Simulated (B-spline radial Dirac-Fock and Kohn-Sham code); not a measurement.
**Scattering functions of Ge⁺**

System: the Ge⁺ ion, [Ar] 3d10 4s2 4p1, inside a Watson sphere of charge -1 and radius 3 Å (a model of the Madelung potential; inside it an electron's potential energy is raised by 4.8 eV).

Calculated with a B-spline atomic structure program, using configuration-average Dirac-Fock orbitals. f₀ is the Fourier transform of the spherical electron density, S the Waller-Hartree incoherent function, and s = sin θ/λ. The electron scattering factor follows from the Mott-Bethe formula f_e = 0.023934 Å⁻¹·(Z − f₀)/s².

| s (Å⁻¹) | f₀ | S | f_e (Å) |
| --- | --- | --- | --- |
| 0 | 31.000 | 0.000 | – |
| 0.08 | 29.771 | 1.554 | 8.335 |
| 0.1 | 29.168 | 2.223 | 6.777 |
| 0.13 | 28.151 | 3.241 | 5.451 |
| 0.15 | 27.432 | 3.891 | 4.859 |
| 0.19 | 25.971 | 5.087 | 3.997 |
| 0.23 | 24.542 | 6.169 | 3.374 |
| 0.29 | 22.503 | 7.687 | 2.703 |
| 0.36 | 20.270 | 9.393 | 2.166 |
| 0.44 | 17.883 | 11.239 | 1.745 |
| 0.54 | 15.192 | 13.323 | 1.380 |
| 0.66 | 12.499 | 15.507 | 1.071 |
| 0.82 | 9.879 | 17.965 | 0.787 |
| 1 | 8.027 | 20.166 | 0.574 |
| 1.24 | 6.655 | 22.307 | 0.395 |
| 1.52 | 5.716 | 24.038 | 0.272 |
| 1.87 | 4.779 | 25.584 | 0.186 |
| 2.31 | 3.698 | 26.976 | 0.127 |
| 2.84 | 2.665 | 28.087 | 0.087 |
| 3.49 | 1.884 | 28.903 | 0.059 |
| 4.3 | 1.414 | 29.496 | 0.040 |
| 5.29 | 1.153 | 29.961 | 0.026 |
| 6.52 | 0.950 | 30.352 | 0.017 |

f₀ starts at the number of electrons, 31, and has fallen to half at s ≈ 0.53 Å⁻¹. The sum of ⟨r²⟩ over the electrons is 28.54 bohr². For an ion f_e diverges as s goes to zero, because of the net charge.
